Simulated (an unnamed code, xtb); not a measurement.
C3H6B2N2: 6 structures ranked

6 gas-phase structures of C3H6B2N2, from a drawn sample of its isomers (lower ones may exist). Each was relaxed with GFN2-xTB:

A. `Bc1c[nH]c(B)n1`, a singlet
B. `Bc1cncn1B`, a singlet
C. `Bc1nc[nH]c1B`, a singlet
D. `Bc1nccn1B`, a singlet
E. `Bc1cnc(B)[nH]1`, a singlet
F. `Bc1cn(B)cn1`, a singlet

Task: Estimate their order in r2SCAN-D4/def2-SVP energy at these geometries, lowest first.

Result: Calculated order at r2SCAN-D4/def2-SVP: B (0.0), F (4.5), D (4.8), E (13.9), C (16.9), A (18.2) kcal/mol. Less than 1 kcal/mol parts F and D, so the order within that pair means little.

Energies above the lowest of each column, in kcal/mol; the last columns are at B3LYP/def2-SVP geometries:

```
structure  GFN2-xTB  HF/STO-3G  r2SCAN-D4/def2-SVP  B3LYP/def2-SVP  CCSD(T)/def2-SVP + ΔMP2/def2-TZVPP
        B       0.0        0.0                 0.0             0.0                                 0.0
        F       2.7        1.3                 4.5             3.5                                 3.3
        D       3.0        2.9                 4.8             4.9                                 4.9
        E      19.1       23.4                13.9            14.9                                16.8
        C      22.4       26.2                16.9            17.9                                18.9
        A      23.7       25.1                18.2            18.9                                20.4
```

Every level run on B puts it lowest or level with the lowest. Flexible structures stand in one conformer each, not always the lowest. ΔMP2 is the change of the MP2 energy from the smaller to the larger basis.

Over these structures GFN2-xTB departs from r2SCAN-D4/def2-SVP by 3.3 kcal/mol on average once a common shift is removed. The r2SCAN-D4/def2-SVP energy: about 1.2 s on a shared host (unnamed code).

Hardware for the timed runs behind this: 2 threads of Intel Xeon 6975P-C (Granite Rapids). The machines were shared, and the unnamed code was a development build.
